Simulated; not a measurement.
Bk, 97 electrons, occupied as [Rn] 5f8.5 7s2 7p0.5 (fractional occupations, a model configuration). Method: scalar-relativistic Kohn-Sham, r2SCAN, spin-polarised, spherical densities, finite nucleus; open shells are filled with parallel spins first (spin-orbit coupling, left out, can overturn this in heavy ions); meta-GGA in the generalised Kohn-Sham scheme; Fermi nuclear charge, rms radius 5.82 fm (estimated from 0.836 A^(1/3) + 0.57 fm); computed with a radial shooting solver on a logarithmic mesh with Libxc functionals.

Normalised radial functions P(r) = r R(r), r in bohr:

r            6p up  5f down
0.0007229   0.0016   0.0000
0.001004    0.0027   0.0000
0.001404    0.0047   0.0000
0.001949    0.0078   0.0000
0.002728    0.0131   0.0000
0.003787    0.0215   0.0000
0.005299    0.0353   0.0000
0.007356    0.0557   0.0001
0.01029     0.0855   0.0002
0.0144      0.1230   0.0007
0.02        0.1589   0.0021
0.02798     0.1736   0.0064
0.03884     0.1333   0.0181
0.05436     0.0094   0.0484
0.07546    -0.1586   0.1136
0.1056     -0.2363   0.2345
0.1466     -0.0657   0.3909
0.2051      0.2561   0.4968
0.287       0.2762   0.3833
0.3984     -0.1699  -0.0247
0.5575     -0.4922  -0.5828
0.774      -0.0835  -0.9283
1.083       0.6584  -0.9104
1.503       0.9226  -0.6685
2.104       0.6373  -0.3922
2.921       0.2594  -0.1937
4.087       0.0604  -0.0797
5.719       0.0076  -0.0258
7.939       0.0004  -0.0059
11.11       0.0000  -0.0008
15.42       0.0000  -0.0001

6p up: eigenvalue -28.313 eV, 4 radial nodes at r = 0.0554, 0.157, 0.359, 0.804 bohr, <r> = 1.65 bohr, 90 % of the charge inside 2.38 bohr. 5f down: eigenvalue -4.342 eV, 1 radial node at r = 0.392 bohr, <r> = 1.25 bohr, 90 % of the charge inside 2.05 bohr.

Time and hardware: the calculation behind this took 0.44 s (wall time) on one thread of Arm Neoverse N1. The host was shared with other jobs.
